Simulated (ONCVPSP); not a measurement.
# thorium: one change to an ONCV potential, before and after

ONCVPSP 4.0.1 input, shortened (lines: element, Z, core and valence counts, functional; n l f; lmax; l rc ep ncon nbas qcut; lloc lpopt rc5 dvloc0; l nproj debl; icmod fcfact rcfact), PBE, scalar-relativistic:

```
  Th 90.00   13    4        4      upf
    1    0    2.00
    2    0    2.00
    2    1    6.00
    3    0    2.00
    3    1    6.00
    3    2   10.00
    4    0    2.00
    4    1    6.00
    4    2   10.00
    4    3   14.00
    5    0    2.00
    5    1    6.00
    5    2   10.00
    6    0    2.00
    6    1    6.00
    6    2    2.50
    7    0    1.50
    3
    0    2.55    0.00    4    8    5.70
    1    2.45    0.00    3    7    6.20
    2    3.90    0.00    4    8    4.90
    3    3.40    0.07    4    8    3.60
    4    5    2.25    2.00
    0    2    3.30
    1    2    1.80
    2    2    2.10
    3    3    2.80
    1    0.45    0.00
```

In the f channel the program set the typed energies aside and used -0.121, 2.679, 5.479 Ha.

Change: all radii but the core radius scaled by about 0.91 (s 2.32, p 2.22, d 3.54, f 3.08 bohr); local potential polynomial inside 2.04 bohr (lpopt 5, dvloc0 2 Ha).

Cutoffs: the cutoffs (Ha) at which the residual kinetic energy of the hardest occupied pseudo-wave falls to 1 and 0.1 mHa per electron; they do not see the model core or the augmentation charge, which bear on the density cutoff. Errors are all-electron minus pseudo energies relative to the spin-unpolarised reference configuration.

Q: What does the change do?

A: The potential gets harder (12 Ha and 14 Ha → 13 Ha and 15 Ha); the bound ghosts move from f to p; of the 4 tests that both files solve, the error grows in 0 and shrinks in 1 by more than 15 % and 0.3 meV (median size 3.4 → 3.8 meV). A smaller radius makes the pseudo-wave follow the all-electron one further in, where it bends more sharply, so more plane waves are needed.

```tsv
quantity	base	changed
cutoff, loose	12 Ha	13 Ha
cutoff, tight	14 Ha	15 Ha
loose cutoff by channel	s 9.8 Ha, p 12 Ha, d 4.8 Ha	s 11 Ha, p 13 Ha, d 4.7 Ha
bound ghosts	f	p
GHOST(+) flags under 300 eV	none	s at 173.7 eV
largest miss of a reference level, eV	0.00	0.09
error for 6s2 6p6 6d2 7s2, meV [ΔE -0.69 eV]	-0.2	+0.2
error for 6s2 6p6 6d2 7s1, meV [ΔE 6.20 eV]	-0.6	-0.6
error for 6s2 6p6 6d2 7s0, meV [ΔE 18.38 eV]	-6.3	-7.1
error for 6s1 6p6 6d2 7s2, meV [ΔE 50.15 eV]	-166	-109
rms error of d²Exc/dni dnj with the model core, mHa	0.94	0.65
```

Base: The cutoffs count occupied waves only; projector 3 of the f channel, the hardest unoccupied one, needs 43 Ha at the loose tolerance. Changed file: The cutoffs count occupied waves only; projector 3 of the f channel, the hardest unoccupied one, needs 43 Ha at the loose tolerance. A true bound ghost makes a file unfit for plane-wave use even where its test errors are small: the radial tests pick states by their node count and pass the ghost by.

Run times: of two timed runs behind this, the shorter took 4.8 s of wall time and the longer 5.3 s, on one thread (processor not recorded).
